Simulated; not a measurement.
All-electron atom: At4+ in [Hg] 6p1. Calculated with a radial shooting solver on a logarithmic mesh with Libxc functionals: scalar-relativistic Kohn-Sham, exchange-only LDA, spin-polarised, spherical densities, finite nucleus; open shells are filled with parallel spins first (spin-orbit coupling, left out, can overturn this in heavy ions); Fermi nuclear charge, rms radius 5.5391 fm.

Unscreened Slater integrals over Kohn-Sham orbitals (cm^-1). They are taken over the spin-up orbitals.

\begin{tabular}{lr}
integral & value \\ \hline
F0(6p,6p) & 90424 \\
F2(6p,6p) & 50048 \\
F0(6p,6s) & 97742 \\
G1(6p,6s) & 62220 \\
F0(6p,5d) & 109270 \\
F2(6p,5d) & 37496 \\
G1(6p,5d) & 13406 \\
G3(6p,5d) & 12103 \\
F0(6p,5p) & 112420 \\
F2(6p,5p) & 30465 \\
G0(6p,5p) & 5448.8 \\
G2(6p,5p) & 7464.8 \\
F0(6s,6s) & 108350 \\
F0(6s,5d) & 126890 \\
G2(6s,5d) & 25427 \\
F0(6s,5p) & 131710 \\
G1(6s,5p) & 11203 \\
F0(5d,5d) & 177600 \\
F2(5d,5d) & 93692 \\
F4(5d,5d) & 63115 \\
F0(5d,5p) & 195180 \\
F2(5d,5p) & 100250 \\
G1(5d,5p) & 123440 \\
G3(5d,5p) & 77250 \\
F0(5p,5p) & 220560 \\
F2(5p,5p) & 119000 \\
\end{tabular}

Derived for the open shells (J is the average intra-shell exchange parameter used in DFT+U). 6p: J = F2/5 = 10010 cm^-1.

Timing: the run behind this took 1.9 s on one thread (processor not recorded).
